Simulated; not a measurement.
Reactions of CH$_{5}$BFNO (`NB(O)CF`).

Isolated molecules relaxed with PBE0-D4/def2-TZVP; ΔE leaves out vibrations. CCSD(T)/CBS is the MP2 limit (def2-TZVPP, def2-QZVPP) plus CCSD(T) − MP2 in def2-TZVPP, frozen cores. This one scheme is used for every species. DFT in def2-TZVPP. Each species was taken in one conformer, which may not be the lowest.

```csv
reaction,ωB97X-V (kJ/mol),PBE-D4 (kJ/mol),r2SCAN-D4 (kJ/mol)
`NB(O)CF` → `OCNBF`,26,27,29
`NB(O)CF` + CH₃NH₂ → `CNB(N)O` + fluoromethane,-77,-74,-79
`NB(O)CF` + H₂ → `OBCF` + NH₃,93,96,101
`NB(O)CF` + `CC1C=C1` → `NB(O)C1C=C1` + `CCF`,-7,-7,-9
`NB(O)CF` + `F[SiH2]NC[SiH3]` → `NB(O)[SiH2]F` + `FCNC[SiH3]`,101,88,101
`NB(O)CF` → `NBOCF`,39,42,42
`NB(O)CF` + `BC` → `CBCF` + `NBO`,-10,-16,-13
`NB(O)CF` + H₂O → `NB(O)O` + fluoromethane,-110,-103,-112
`NB(O)CF` + HCl → `OB(Cl)CF` + NH₃,32,27,29
`NB(O)CF` + hydrogen peroxide → `NB(O)O` + `OCF`,-399,-382,-404
```

**Question.** Give the CCSD(T)/CBS values in the same order. (Best estimate.)

**Answer.** Computed: 27, -80, 94, -10, 108, 45, -10, -108, 32, -409 kJ/mol.

Largest T1 diagnostic: 0.013, for `NB(O)[SiH2]F`.

Wall times of runs on species here: CCSD(T)/def2-TZVPP single point (24 runs), 0.1 s to 3.5 min each. They ran on 2 to 4 threads of various AMD EPYC, Arm Neoverse and Intel Xeon processors (where recorded), plus one NVIDIA H100 GPU for one of the runs. Some shared hosts and GPUs; development build.
